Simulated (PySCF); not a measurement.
Simulated Si 2p region for `[SiH2]1N[SiH2]CC1`, binding energy against the vacuum level.

Every computed line was given a Gaussian of 0.8 eV full width at half maximum and an area set by the number of equivalent atoms (split 2:1 within a doublet); the highest printed point is 100. Computed, not measured: PySCF 2.14.0, delta-SCF UKS SCAN, pcX-2 on the ionised atom, pcseg-1 elsewhere, spin-free X2C.

```
binding energy (eV)  intensity
              105.4          0
              105.5          1
              105.6          3
              105.7          5
              105.8         11
              105.9         19
              106.0         30
              106.1         45
              106.2         61
              106.3         78
              106.4         90
              106.5         98
              106.6        100
              106.7         97
              106.8         90
              106.9         82
              107.0         73
              107.1         64
              107.2         55
              107.3         45
              107.4         35
              107.5         26
              107.6         18
              107.7         11
              107.8          6
              107.9          3
              108.0          2
              108.1          1
              108.2          0
              108.3          0
```

How many maxima does the curve show, and how many computed lines lie under it?

The curve has 1 maximum (at 106.6 eV). Under it lie 2 lines from 1 inequivalent silicon site, drawn as a 2p3/2, 2p1/2 pair. At this width some lines have no maximum of their own.

Decompose the envelope and assign each component. Numbering: `[CH2:1]1[CH2:2][SiH2:3][NH:4][SiH2:5]1`.

```json
{"position (eV)": "106.50", "relative area": "1.33", "line": "Si 2p3/2", "atoms": "Si3/Si5", "environment": "SiH2 silicon"}
{"position (eV)": "107.13", "relative area": "0.67", "line": "Si 2p1/2", "atoms": "Si3/Si5", "environment": "SiH2 silicon"}
```

Shake-up satellites, vibrational structure and lifetime widths aren't simulated. Atoms equivalent by their bonding share one computed value, that of the first of them. 2p3/2 and 2p1/2 are the ΔSCF energy of one spin-free 2p hole plus the eigenvalues of a spin–orbit and ligand-field matrix of the shell. 2p1/2 minus 2p3/2 (ligand field included): Si 0.62 eV. Geometry: GFN2-xTB, one conformer, isolated molecule.

Time: 28 s of wall time. Hardware: x86-64 server, one thread, on a shared host.
